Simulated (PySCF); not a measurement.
BeAt⁺: from constants to spectrum

RHF-CCSD(T) constants of BeAt⁺, ¹Σ⁺ (singlet), closed shell (PySCF, scalar-relativistic core potentials, basis sets Be def2-TZVP, At def2-TZVP with ECP60; masses 9.0122 and 209.9871 u):

* ωe: 666.6 cm⁻¹
* ωexe: 3.49 cm⁻¹
* Be: 0.4086 cm⁻¹
* αe: 0.00287 cm⁻¹
* D (centrifugal): 6.14e-07 cm⁻¹

(1) Estimate the standard entropy (1 bar) and heat capacity of the ideal gas at 298.15 K, rigid rotor with B0 and harmonic oscillator at the fundamental.

Correlated steps freeze 4 core orbitals. These are scalar-relativistic numbers at best; spin–orbit coupling would shift them, the dissociation energy most.

## Answers

(1) Translation (Sackur–Tetrode, M = 219.00 u): 176.1 J/(mol K). Rotation: q = kT/(σB0) = 509 with σ = 1, 60.1. Vibration: x = hcν0/kT = 3.18, 1.50. S° = 237.7 J/(mol K); Cp = 7R/2 + 3.80 = 32.9 J/(mol K).
